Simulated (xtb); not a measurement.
Here is a job for xtb.
```
$ xtb mol.xyz --gfn 2 --uhf 1 --opt vtight --json

# file mol.xyz
2

C      0.02968942    -0.00231067    -0.55568608
N     -0.02762750     0.01132966     0.57965084
```

Problem. Estimate the dipole moment that GFN2-xTB in xtb 6.7.1 returns for this input.

Solution. 0.60 D

Problem. Predict the total energy at the end of the optimisation from GFN2-xTB.

Solution. -4.8960 Eh
